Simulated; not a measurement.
Isolated molecules relaxed with PBE0-D4/def2-TZVP; ΔE leaves out vibrations. CCSD(T)/CBS is the MP2 limit (def2-TZVPP, def2-QZVPP) plus CCSD(T) − MP2 in def2-TZVPP, frozen cores. This one scheme is used for every species. Functionals use def2-TZVPP. B3LYP here is the variant with VWN-RPA as its local correlation; programs differ in this. For Se outer-core shells are correlated without core-valence functions, which leaves a few kJ/mol of doubt a bond. Scalar relativity is left out up to krypton. One conformer a species, not always the lowest.

Consider the ligand exchange at the Si–C bond: `N[SiH2]C(=O)[SeH]` + `BO` → `BO[SiH2]N` + `O=C[SeH]`.

(1) Is it downhill or uphill in electronic energy at CCSD(T)/CBS, and by how much? (An estimate is asked.)

(2) What do these levels give: PBE-D4, PBE0-D4, B3LYP-D4, B2PLYP, PBE0, B3LYP, HF/def2-TZVPP, CCSD/def2-TZVPP, HF/def2-QZVPP, MP2/def2-QZVPP, SCS-MP2/def2-QZVPP, CCSD/CBS(def2)? (Best estimate.)

Largest T1 diagnostic among the species: 0.015.

Answers

(1) The program gave: Downhill: ΔE = -23.5 kcal/mol.

(2) Computed: PBE-D4 -19.6, PBE0-D4 -21.8, B3LYP-D4 -23.3, B2PLYP -24.7, PBE0 -22.5, B3LYP -24.6, HF/def2-TZVPP -30.1, CCSD/def2-TZVPP -25.1, HF/def2-QZVPP -30.5, MP2/def2-QZVPP -24.1, SCS-MP2/def2-QZVPP -25.1, CCSD/CBS(def2) -24.7 kcal/mol.

From PBE to PBE0 (25 % exact exchange), in def2-TZVPP and without D4, ΔE moves by −2.0 kcal/mol. The D4 term adds +1.3 kcal/mol with B3LYP and +0.7 kcal/mol with PBE0; it sums over pairs of atoms, weighted by their polarisabilities, and B3LYP, whose exchange is more repulsive, gets the larger term. In def2-TZVPP, CCSD(T) changes the Hartree–Fock value by +6.3 kcal/mol (the triples alone add +1.3 kcal/mol) and MP2 changes it by +5.9 kcal/mol.

Wall times of runs on species here (5 to 10 atoms): PBE-D4/def2-TZVPP single point (4 runs), 0.75 to 2.7 s each on 2 to 4 threads; B3LYP-D4/def2-TZVPP single point (4 runs), 0.85 to 4.5 s each on 2 to 4 threads; CCSD(T)/def2-QZVPP single point, 37 s on 2 threads; PBE0-D4/def2-TZVP vibrational analysis (3 runs), 13 s to 1.9 min each on 2 threads. They ran on various Arm Neoverse and Intel Xeon processors (where recorded). Some hosts were shared, so the times are rough. The program was a development build.
